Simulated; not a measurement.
Input (B2PLYP/def2-TZVPD):

Input:
```yaml
crystal:
  periodic: [false, false, false]
  atoms:
    - {symbol: In, position_ang: [0.62818922, 0.31002131, 0.21494592]}
    - {symbol: Br, position_ang: [-0.77838622, 1.45236822, -1.56851971]}
    - {symbol: Br, position_ang: [-0.10107869, -1.88639804, 1.26759542]}
basis:
  gaussian:
    orbitals: def2-TZVPD
hamiltonian:
  xc: {name: B2PLYP}
total_charge: -1
magnetization: {spin_polarized: false}
correlation: {electrons: outside_noble_gas}
```

Output:

```
Functional definition: B2PLYP
integrals: 0.24 GiB planned
1236 factors; integrals over basis functions are off by at most 8.8e-4 eV
mean field: 1.03 GiB planned
mean field evaluation 1: about -145237.8668 eV, gradient 1.5e1 eV
mean field evaluation 2: about -145237.9161 eV, gradient 1.5e1 eV
mean field evaluation 4: about -145238.2197 eV, gradient 1.1e0 eV
mean field evaluation 8: about -145238.2247 eV, gradient 2.8e-2 eV
mean field evaluation 16: about -145238.2247 eV, gradient 1.2e-5 eV
mean field -145238.22468747 eV, -5337.4063112600 hartree, gradient 5.5e-6 eV, S^2 0.000000; 0 other end points of the search recorded, 0 dependent functions left out
37 core orbitals not correlated
reference -145238.22482307 eV, -5337.4063162432 hartree; 9, 9 occupied and 124, 124 virtual orbitals, 1236 factors
second order -12.87473620 eV of doubles, -0.00000000 eV of singles
Total energy: -145241.70100185 eV, -5337.5340634570 hartree
```

This state (charge -1, singlet) is run at the relaxed geometry of the species with charge 0 and multiplicity 2.
